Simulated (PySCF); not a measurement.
Level of theory: PySCF with PBE0-D3(BJ)/def2-TZVP. Gas-phase values, no solvent. One relaxed conformer stands for a flexible species; it need not be the lowest. 

Reference species (SMILES): `C(CN)=C` (neutral, multiplicity 1).

```json
{
  "HOMO": "-7.05 eV"
}
```

Changed species: `N(C)C=C` (C–C–N–C torsion 152°).

**Question.** Give the shifts of the HOMO.

**Answer.** the HOMO rises by 1.30 eV, to -5.75 eV.
